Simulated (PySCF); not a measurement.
Level of theory: PySCF 2.14.0, delta-SCF UKS SCAN, pcX-2 on the ionised atom, pcseg-1 elsewhere, spin-free X2C. Geometries: GFN2-xTB; isolated species, one conformer each. Values against the vacuum level.

Question: Order these sites by rising C 1s binding energy.
A. C1 in `[CH3:1][CH2:2][CH2:3][CH2:4][SH:5]`
B. C3 in `[CH3:1][CH2:2][C@H:3]([CH3:4])[SH:5]`
C. C3 in `[CH2:1]=[C:2]([CH3:3])[O:4][SiH-:5][F:6]`

Answer: C (286.66 eV), A (290.58 eV), B (291.25 eV).

From the lowest up, the atoms are bonded to: C and 3 H in a species of charge -1 (286.66); C and 3 H (290.58); S, 2 C and H (291.25).

Question: Rank by computed S 1s binding energy, lowest first.
A. Sulfur in `CCSCC`
B. Sulfur in `[S+]#N`
C. Sulfur in `CCCCS`

Answer: A (2476.42 eV), C (2477.04 eV), B (2491.51 eV).

From the lowest up, the atoms are bonded to: 2 C (2476.42); C and H (2477.04); N (triple bond) in a species of charge +1 (2491.51).

The basis sets have no added diffuse functions, a weakness for anions.

Time and hardware: 5 timed runs behind this (inputs of 2 to 15 atoms) needed 1.8 to 87 s of wall time each (median 52 s), on one thread of Arm Neoverse N1 or Arm Neoverse V2 (where recorded). Some hosts were shared with other jobs.
